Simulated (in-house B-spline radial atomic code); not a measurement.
RPA and G0W0 on B3LYP (VWN-RPA): Ds5+

Configuration [Rn] 5f14 6d5, highest spin, mean-field start B3LYP (VWN-RPA). Computed with an all-electron radial atomic-structure program (B-spline basis): all electrons, scalar-relativistic (spin-free one-electron X2C), finite nucleus, each spin shell either full or empty, empty states to l = 9 with an (l + 1/2)⁻⁴ tail; G0W0 by contour deformation at full frequency.

Without the two-electron picture change, the correlation of inner shells comes somewhat too large for so heavy an element.

Command:
```bash
python run_gw.py task.json out
```
Settings (radii: box in bohr, nucleus in fm):
```
Z                        110
electrons                105
configuration            [Rn] 5f14 6d5
hamiltonian              x2c
method                   b3lyp
lmax                     9
rms_radius               6.05221
spin_polarised           True
box_radius               10.43
intervals                66
```

Cost of the run: 7.7 s on 1 thread of AMD EPYC 9R45 96-Core Processor (Zen 5), on a shared host.

Energies (hartree):

```tsv
term	value
mean-field total	-44770.72051
Hartree-Fock functional on these orbitals	-44756.72666
direct second order	-11.469
second-order exchange	2.7727
SOSEX correction	2.6423
```

Problem. What is the RPA correlation energy, and what remains with SOSEX?

Solution. RPA gives -10.211 hartree (-2.65 eV per electron); RPA + SOSEX gives -7.5692, and the second-order doubles -8.6966 hartree (no singles). RPA lacks exchange-type terms and so overcorrelates at short range.

Quasi-particle levels (eV):

```json
{"level": "6d up", "occupied": "yes", "mean field": "-63.98", "Σx - vxc": "-5.39", "Σc": "?", "QP weight": "?", "G0W0": "?"}
{"level": "6d down", "occupied": "no", "mean field": "-57.69", "Σx - vxc": "7.68", "Σc": "-3.37", "QP weight": "0.893", "G0W0": "-53.37"}
```

G0W0 = mean field + (Σx - vxc) + Σc, with Σc (partial-wave tail included) taken at the quasi-particle energy. Only the outer levels were computed. Levels of low weight are left out.

Problem. Where does G0W0 put 6d up?

Solution. At -69.68 eV, with Σc = -0.31 eV and a quasi-particle weight of 0.834. The tabulated removal energy is 65 ± 2 eV (NIST, tabulated theory); the calculation leaves out spin-orbit coupling, Breit and QED terms, and what these don't explain is the method's own error.
